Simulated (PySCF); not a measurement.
## Heavy-atom effects in SMILES [InH3], H₃In

Geometry (Å), atoms numbered from 1 in this order:
```xyz
4

In    0.037   -0.053   -0.075
H     0.049    1.679   -0.013
H     1.532   -0.929   -0.105
H    -1.472   -0.905   -0.109
```

Level of theory for the GIAO shieldings: PBE0/pcJ-1 (dyall-v2z on In), gas phase, finite nuclei, structure from PBE0-D3(BJ)/def2-SVP (PySCF integrals, density fitting).

Equivalent atoms are averaged.

Isotropic shieldings, Schrödinger Hamiltonian:
```
   atoms  σ (ppm)
     In1     2474
H2/H3/H4    25.36
```

Q: How do these values change with scalar relativity and with spin–orbit coupling?

A: 
| atoms | place against the nearest atom past Zn | scalar change | spin change | σ, full (ppm) |
| --- | --- | --- | --- | --- |
| In1 | itself | -62 | +834 | 3245 |
| H2/H3/H4 | bonded | -0.54 | -5.30 | 19.52 |

Scalar change: spin-free X2C less non-relativistic. Spin change: spin–orbit X2C less spin-free X2C; at a heavy nucleus it also holds the spin-dependent field terms, which shield all compounds of the element alike (a few ppm at F already). At H2/H3/H4 (bonded): deshielded by 5.30 ppm, so its chemical shift rises against a spin-free estimate.

Q: How much does spin–orbit coupling lower the total energy, and what happens to the HOMO–LUMO gap?

A: With screened-nuclear spin–orbit coupling the energy falls by 19.9 eV, nearly all of it in the cores of the heavy atoms; the gap goes from 6.30 to 6.24 eV.

Cost: 3 timed runs behind this (PBE0/pcJ-1 In:dyall-v2z NMR shielding; inputs of 4 atoms) took 6.4 to 22 s of wall time each, on one thread of Intel Xeon Platinum 8488C. The hosts were shared, so the times are rough.
